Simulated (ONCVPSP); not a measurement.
**What one change does to a pseudopotential (U (Z = 92), ONCV)**

* Element: U (Z = 92)
* Generator: ONCVPSP 4.0.1
* Type: optimised norm-conserving Vanderbilt (ONCV)
* Functional: PBEsol
* Relativity: scalar-relativistic
* Frozen core: [Xe] 4f14 5d10
* Valence charge: 14
* Reference configuration: 5f3 6s2 6p6 6d1 7s1 (charge +1)
* Partial waves: 6s+7s: rc 2.30 bohr, ncon 4, nbas 7, qcut 4.8 1/bohr, 2 projectors; 6p: rc 2.45 bohr, ncon 4, nbas 9, qcut 4.5 1/bohr, 3 projectors, debl 3.4 Ha; 6d: rc 4.00 bohr, ncon 4, nbas 8, qcut 3.8 1/bohr, 1 projector; 5f: rc 1.50 bohr, ncon 4, nbas 9, qcut 12.7 1/bohr, 2 projectors, debl 2.6 Ha
* Local potential: polynomial inside 1.20 bohr (lpopt 2, dvloc0 0 Ha)
* Core correction: Teter function, fcfact 4.5, rcfact 1.65

Change: d: rc 2.88.

Cutoffs: the cutoffs (Ha) at which the residual kinetic energy of the hardest occupied pseudo-wave falls to 1 and 0.1 mHa per electron; they do not see the model core or the augmentation charge, which bear on the density cutoff. Errors are all-electron minus pseudo energies relative to the spin-unpolarised reference configuration.

Q: How do hardness, ghosts and transferability respond?

A: The potential gets neither clearly harder nor softer (52 Ha and 61 Ha → 52 Ha and 61 Ha); of the 4 tests that both files solve, the error grows in 2 and shrinks in 0 by more than 15 % and 0.3 meV (median size 11.5 → 13.3 meV); neither file shows a bound ghost.

| quantity | base | changed |
| --- | --- | --- |
| cutoff, loose | 52 Ha | 52 Ha |
| cutoff, tight | 61 Ha | 61 Ha |
| loose cutoff by channel | s 9.1 Ha, p 6.3 Ha, d 4.5 Ha, f 52 Ha | s 9.1 Ha, p 6.3 Ha, d 4.8 Ha, f 52 Ha |
| bound ghosts | none | none |
| GHOST(+) flags under 300 eV | s at 6.5 eV, p at 201.7 eV | s at 6.5 eV, p at 201.7 eV |
| error for 5f3 6s2 6p6 6d1 7s2, meV [ΔE -6.75 eV] | +2.4 | +2.6 |
| error for 5f3 6s2 6p6 6d1 7s0, meV [ΔE 12.03 eV] | -11 | -10 |
| error for 5f3 6s2 6p6 6d0 7s0, meV [ΔE 30.15 eV] | -39 | -51 |
| error for 5f3 6s2 6p6 6d0 7s2, meV [ΔE -1.31 eV] | -12 | -16 |
| s: phases at 2.33 bohr within 0.05 rad from the reference energy up to (Ha; the scan ends near 5) | 0.2 | 0.2 |
| p: phases at 2.49 bohr within 0.05 rad from the reference energy up to (Ha; the scan ends near 5) | to the end of the scan | to the end of the scan |
| f: phases at 1.52 bohr within 0.05 rad from the reference energy up to (Ha; the scan ends near 5) | to the end of the scan | to the end of the scan |
| rms error of d²Exc/dni dnj with the model core, mHa | 2.06 | 2.06 |

The phases are scanned on a grid, which can step over a narrow ghost, so a range of agreement may be shorter than given.

Cost: two timed runs behind this took 6.1 s of wall time each, on one thread (processor not recorded).
